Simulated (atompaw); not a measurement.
# LDA (PW92) PAW (atompaw) dataset for Ca, scalar-relativistic all-electron reference.

* Element: Ca
* Generator: atompaw 4.2.0.5
* Type: PAW
* Functional: LDA (PW92)
* Relativity: scalar-relativistic
* Frozen core: [Ar]
* Valence charge: 2
* Reference configuration: 3d0 4s1 4p0 (charge +1)
* Partial waves: 4s (bound): rc 3.00 bohr; 4s channel at 0.1 Ry: rc 3.00 bohr; 4p (bound, empty): rc 3.00 bohr; 4p channel at 0.25 Ry: rc 3.00 bohr; 3d (bound, empty): rc 2.65 bohr; 3d channel at 0.05 Ry: rc 3.00 bohr
* Local potential: troulliermartins scheme with l = 3 at 0 Ry, radius 2.70 bohr
* Core correction: smooth core density matched at 2.60 bohr
* Augmentation charge: sinc compensation charge, radius 2.34 bohr; PAW radius 3.00 bohr; waves and projectors: custom rrkj vanderbiltortho

All-electron outer shells of the reference configuration (LDA (PW92), scalar-relativistic, ld1.x):

| shell | level (eV) | outermost node (bohr) | outermost maximum (bohr) |
| --- | --- | --- | --- |
| 3p | -34.92 | 0.42 | 1.04 |
| 4s | -9.17 | 1.42 | 3.09 |
| 3d | -8.59 | – | 1.24 |
| 4p | -6.06 | 1.60 | 3.78 |

What the tests gave:

| Quantity | Value |
| --- | --- |
| Cutoffs needed | 6 Ry and 6 Ry (the cutoffs (Ry, on a coarse ladder) from which the occupation-weighted sum of valence levels, in a spherical-Bessel basis at the reference potential, stays within 10 and 1 mRy of its value at 400 Ry) The cutoffs count occupied waves only; the empty 3d level needs 10 Ry at the loose tolerance. |
| Ghost test | ghost state, extra bound levels that the all-electron valence spectrum of the same l lacks: p at -10.3 eV; a true bound ghost makes a file unfit for plane-wave use (spherical-Bessel basis up to 400 Ry, 20 bohr box) |
| Lowest eigenvalue of the overlap operator | 0.25 (d channel) |
| Overlap eigenvalues printed by atompaw (projector basis) | 0.0634, 0.201, 0.73, 21.6, 213, 1.59e+03 |
| Share of each valence orbital outside the PAW sphere | 4s 65 %, 4p 82 %, 3d 15 % |

Generation and tests took about 3.5 s on one core of a shared server CPU.
